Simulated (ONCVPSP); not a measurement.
## Building the ONCV potential for Hf (LDA (Perdew-Wang 92), scalar-relativistic).

```json
{"Element": "hafnium", "Generator": "ONCVPSP 4.0.1", "Type": "optimised norm-conserving Vanderbilt (ONCV)", "Functional": "LDA (Perdew-Wang 92)", "Relativity": "scalar-relativistic", "Frozen core": "[Kr] 4d10 4f14", "Valence charge": "12", "Reference configuration": "5s2 5p6 5d2.5 6s1.5", "Partial waves": "5s+6s: rc 1.45 bohr, ncon 3, nbas 6, qcut 10.4 1/bohr, 2 projectors; 5p: rc 2.15 bohr, ncon 3, nbas 6, qcut 6.6 1/bohr, 2 projectors, debl 3 Ha; 5d: rc 3.05 bohr, ncon 4, nbas 8, qcut 5.1 1/bohr, 2 projectors, debl 1.7 Ha", "Local potential": "polynomial inside 1.40 bohr (lpopt 5, dvloc0 6 Ha)", "Core correction": "polynomial model core, fcfact 0.45"}
```

All-electron outer shells of the reference configuration (LDA (PZ), scalar-relativistic, ld1.x):

```
shell  level (eV)  outermost node (bohr)  outermost maximum (bohr)
   5s      -66.41                   0.55                      1.01
   5p      -35.00                   0.60                      1.16
   4f      -16.28                      –                      0.45
   6s       -5.07                   1.37                      2.89
   5d       -2.47                   0.67                      1.73
```

Does this generation succeed?

No. ONCVPSP 4.0.1 stopped with "ERROR pspot: first pseudo wave function has node, program will stop": the optimised pseudo-wave of the first projector has a node, so the radial equation cannot be inverted for a potential. It happened in the s channel.

Cost: the ONCVPSP run behind this lasted 0.17 s of wall time on one thread (processor not recorded).
